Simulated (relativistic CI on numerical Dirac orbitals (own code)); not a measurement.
Bh I: computed level list

Computed by Dirac-Coulomb-Breit CI, separate exchange-only KLI orbitals for each configuration, QED by a radiative potential, valence Slater integrals scaled by 0.85, P86 correlation energy added to each configuration (own radial code, finite nucleus).

CI space (outside the closed core [Rn] 5f14): 6d5 7s2, 6d6 7s, 6d7, 6d5 7s 7p, 6d4 7s2 7p, 6d5 7s 7d, 6d4 7s2 8s, 6d6 7p, 6d4 7s2 8p, 6d4 7s2 7d, 6d4 7s2 9s, 6d4 7s2 6f, 6d5 7s 8s, 6d4 7s2 9p, 6d4 7s2 8d, 6d4 7s2 10s, 6d4 7s2 7f, 6d4 7s2 10p, 6d4 7s2 9d, 6d4 7s2 5g, 6d4 7s2 10d, 6d6 7d, 6d5 7s 8p, 6d3 7s2 7p 7d, 6d5 7p2, 6d4 7p3, 6d4 7p2 8s, 6d4 7p2 8p. Double excitations out of closed p, d and f shells are left out; levels of such configurations are missing from the list, as are those of other unlisted configurations, and high levels can miss mixing partners. These lack a partner that the ground configuration has and come out too high: 6d4 7s2 7d, 6d4 7s2 9s, 6d4 7s2 6f, 6d4 7s2 9p, 6d4 7s2 8d.

The lowest level is 6d5 7s2 6S_5/2, with 65 % of that term; Hund's rules for 6d5 7s2 give 6S with J = 5/2, in agreement.

```csv
No.,Configuration,Term,J,E (cm⁻¹),%,Landé g
1,6d5 7s2,6S,5/2,0.0,65,1.840
2,6d4(3P) 7p,4D°,1/2,9116.6,27,0.723
3,6d5 7s2,2F,5/2,9175.8,20,1.168
4,6d4(5D) 7p,4P°,1/2,12832.7,29,1.689
5,6d5 7s2,4P,3/2,13023.6,37,1.346
6,6d5 7s2,4G,7/2,14104.9,46,1.132
7,6d4(5D) 7p,6F°,3/2,14748.0,60,1.093
8,6d5 7s2,4G,5/2,15053.1,38,1.044
9,6d5(6S) 7s<7S> 7p,8P°,5/2,15295.4,69,2.133
10,6d5 7s2,4P,1/2,15410.5,55,1.927
11,6d5 7s2,4G,11/2,15938.7,65,1.204
12,6d5 7s2,4G,9/2,16590.2,67,1.167
13,6d4(5D) 7p,6D°,3/2,17412.0,41,1.754
14,6d4(5D) 7p,6F°,5/2,17735.5,49,1.290
15,6d5(6S) 7s<7S> 7p,8P°,7/2,17931.5,37,1.723
16,6d5 7s2,4D,7/2,19018.0,39,1.244
17,6d4(5D) 7p,6F°,7/2,20025.6,31,1.309
18,6d5 7s2,2D,5/2,20267.2,26,1.234
19,6d5 7s2,2F,7/2,21397.6,31,1.150
20,6d4(5D) 7p,4F°,9/2,21697.9,25,1.233
21,6d5 7s2,4D,1/2,21987.6,65,0.637
22,6d6(5D) 7s,6D,9/2,22221.7,52,1.397
23,6d4(5D) 7p,6D°,5/2,22756.5,30,1.556
24,6d5 7s2,4P,3/2,22969.7,36,1.361
25,6d5 7s2,2D,3/2,23431.6,43,0.770
26,6d4(1S) 7p,2P°,1/2,23970.1,31,0.484
27,6d5 7s2,2I,11/2,24238.1,63,1.022
28,6d5 7s2,2G,9/2,24705.2,33,1.269
29,6d4(5D) 7p,6P°,3/2,24832.2,28,1.708
30,6d5 7s2,2F,5/2,24861.7,23,1.123
31,6d4(3D) 7p,4P°,5/2,25052.6,10,1.365
32,6d4(3H) 7p,4H°,7/2,25460.1,16,1.152
33,6d5(6S) 7s<7S> 7p,8P°,7/2,26674.7,22,1.522
34,6d6(5D) 7s,6D,7/2,26759.0,83,1.530
35,6d4(5D) 7p,6P°,3/2,27275.4,14,1.437
36,6d5 7s2,2I,13/2,27419.6,97,1.077
37,6d4(3F) 7p,4G°,5/2,27599.3,17,1.044
38,6d4(3H) 7p,4I°,9/2,27714.0,23,1.079
39,6d6(5D) 7s,6D,5/2,27720.6,32,1.323
40,6d5 7s2,4F,3/2,28747.8,34,0.796
41,6d4(5D) 7p,6D°,1/2,28910.8,27,2.324
42,6d4(5D) 7p,6P°,5/2,29152.1,18,1.385
43,6d6(5D) 7s,6D,5/2,29157.9,31,1.349
44,6d4(3D) 7p,4F°,3/2,29214.0,24,0.896
45,6d5 7s2,2G,7/2,29223.4,61,0.969
```

Energies count from the lowest computed level; ° marks odd parity. Percentages are summed over parent terms; the parents shown are those of the largest component, closed shells are left out there, and <> holds an intermediate term.

The mean weight of the leading LS term, summed over parents, in these 45 levels is 39 %, and that of the leading jj configuration (from the same eigenvectors) 51 %, so jj coupling describes them better and the LS labels are nominal.

For a near-neutral ion this model can misplace configurations by up to about 10,000 cm⁻¹ (more where the count of f electrons changes) and terms by 10 to 25 % of their spread. Rates follow the energies as ν³ (E1, M1) or ν⁵ (E2), so they and the lifetimes can be off by large factors. The fine structure of a lone outer electron comes out too small, for d and f at times inverted, and misplaced configurations move strength between like terms.

LS names give the leading component of a level, which can be under half, so a name can repeat, a term be missing and a line seem to break the LS rules.

Run time: the calculation behind this took 13 s (wall time) on one thread of Intel Xeon 6975P-C (Granite Rapids). The host was shared, so the time is rough.
